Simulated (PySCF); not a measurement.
Structure problem from calculated spectra and properties.

Formula: C9H12N2.

- Dipole: 1.52 D [CAM-B3LYP/def2-SVPD]
- NMR, other nuclei: isotropic shieldings of nuclei other than C and H, by class: -92 (1 N), 35 (1 N) ppm [GIAO PBE0/pcSseg-1]
- Rotational structure: rotational constants A, B, C: 2.232, 0.629, 0.561 GHz [PBE0-D3(BJ)/def2-SVP]
- Couplings: largest of the computed one-bond spin–spin couplings (means over like bonds): 13C–1H +277.1, 13C–1H +185.8, 13C–1H +145.7 (×3), 13C–1H +132.7 (×2), 13C–1H +132.2 (×3), 13C–1H +131.4 (×2) Hz [B3LYP/pcJ-1, spin–dipole term left out]
- Triplet: lowest triplet excitation (Tamm–Dancoff): 3.74 eV [TDA CAM-B3LYP/def2-SVPD]
- 1H NMR: chemical shifts (computed TMS as zero) by class: 6.47 (1 H), 3.79 (3 H), 3.68 (1 H), 2.53 (2 H), 1.44 (2 H), 0.75 (3 H) ppm [GIAO PBE0/pcSseg-1]
- 13C NMR: chemical shifts (computed TMS as zero) by class: 154.0 (1 C), 128.4 (1 C), 117.6 (1 C), 95.2 (1 C), 76.5 (1 C), 38.4 (1 C), 31.8 (1 C), 27.1 (1 C), 13.8 (1 C) ppm [GIAO PBE0/pcSseg-1]
- UV, first state: lowest singlet excitation: 5.43 eV (228 nm, f = 0.253) [TDDFT CAM-B3LYP/def2-SVPD]

Electronic properties: PySCF, gas phase, density fitting. Levels stand in brackets. NMR shifts are as computed; neighbouring signals can stand in another order in a measured spectrum. Geometry: PBE0-D3(BJ)/def2-SVP, one conformer, isolated molecule. NMR classes are plain means over equivalent atoms (diastereotopic ones count apart unless rotation or inversion swaps them), as if these changed places fast.

Task: Propose a structure and show how it fits.

Result: Numbering: `[CH:1]#[C:2][c:3]1[cH:4][c:5]([CH2:6][CH2:7][CH3:8])[n:9][n:10]1[CH3:11]`. Its formula, C9H12N2, gives 5 degrees of unsaturation: 1 ring and 4 π bonds in the structure found (Kekulé form). 9 carbons fall into 9 classes; from least to most shielded: substituted aromatic carbon [C5] (154.0 ppm), substituted aromatic carbon [C3] (128.4 ppm), aromatic CH carbon [C4] (117.6 ppm), terminal alkyne carbon [C1] (95.2 ppm), alkyne carbon [C2] (76.5 ppm), N-methyl carbon [C11] (38.4 ppm), benzylic-type carbon [C6] (31.8 ppm), chain CH2 carbon [C7] (27.1 ppm), methyl carbon [C8] (13.8 ppm). Hydrogen classes from least to most shielded: 1 H on an aromatic CH carbon, C4 (6.47 ppm), 3 H on an N-methyl carbon, C11 (3.79 ppm), 1 H on a terminal alkyne carbon, C1 (3.68 ppm), 2 H on a benzylic-type carbon, C6 (2.53 ppm), 2 H on a chain CH2 carbon, C7 (1.44 ppm), 3 H on a methyl carbon, C8 (0.75 ppm). The other shieldings belong to: -92 ppm, pyridine-type nitrogen [N9]; 35 ppm, pyrrole-type nitrogen [N10]. The couplings run between: +277.1 Hz, terminal alkyne carbon [C1] and its hydrogen; +185.8 Hz, aromatic CH carbon [C4] and its hydrogen; +145.7 Hz, N-methyl carbon [C11] and its hydrogen (with 2 like pairs); +132.7 Hz, benzylic-type carbon [C6] and its hydrogen (with 1 like pair); +132.2 Hz, methyl carbon [C8] and its hydrogen (with 2 like pairs); +131.4 Hz, chain CH2 carbon [C7] and its hydrogen (with 1 like pair). The optimised geometry has point group C1 and is an asymmetric top. Structure: `C#Cc1cc(CCC)nn1C`. Computed isomers that give other values at the same levels: `CN(C)[C@H]1C=C[C@H](C#N)C=C1` (rotational constant A: 2.945 GHz; this holds for the one conformer computed); `C=Nc1ccc(N(C)C)cc1` (rotational constant A: 3.240 GHz; this holds for the one conformer computed); `C/N=C\C=C1\CC[C@@H](C#N)C1` (rotational constant A: 2.528 GHz; this holds for the one conformer computed). The assignments are read from this structure; whether some other isomer fits the data as well wasn't checked.

Conformer computed: `[CH:1]#[C:2][c:3]1[cH:4][c:5]([CH2:6][CH2:7][CH3:8])[n:9][n:10]1[CH3:11]`: C4–C5–C6–C7 73°, C5–C6–C7–C8 64°.

Wall time of the runs with 23 atoms in the input: PBE0/pcSseg-1 NMR shielding, 62 s on 2 threads; TDDFT CAM-B3LYP/def2-SVPD, 1.9 min on 2 threads; B3LYP/pcJ-1 indirect spin-spin coupling, 2.2 min on 2 threads; PBE0-D3(BJ)/def2-SVP geometry optimisation (4 runs), 2.8 to 13 min each on 1 to 2 threads. They ran on Intel Xeon Platinum 8259CL (where recorded). This isn't a like-for-like benchmark. Some hosts were shared, so the times are rough.
